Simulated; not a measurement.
Final energies of [BrSi]+ in kcal/mol relative to the state "singlet", each level at its own relaxed geometry (unnamed code in def2-TZVP; correlated levels with the program's default frozen cores; open shells unrestricted; singlets unrestricted at r2SCANh, unrestricted at CAM-B3LYP, restricted at MP2, restricted at CCSD(T)). A few starts can't show that the lowest structure is among them.

The multiplicity alone is fixed; the levels may sit in different spatial states of the open shells.

CCSD(T) started from a stationary point reached with r2SCANh/def2-TZVP; MP2 started from a stationary point reached with r2SCANh/def2-TZVP, and so inherits that basin.

The structure taken as zero, at frozen-core CCSD(T)/def2-TZVP:

```xyz
2

Si     0.0375    -0.0530    -1.0541
Br    -0.0375     0.0530     1.0541
```
Charge +1, spin multiplicity 1.

| state | ends at CCSD(T) as | r2SCANh | CAM-B3LYP | MP2 | CCSD(T) |
|---|---|---|---|---|---|
| triplet | bonds of the start (C∞v) | 73.7 | 80.9 | 80.0 | (withheld) |
| singlet | bonds of the start (C∞v) | 0.0 | 0.0 | 0.0 | 0.0 |

Task: Estimate the withheld CCSD(T) energies.

Result: 
- triplet, CCSD(T): 81.3
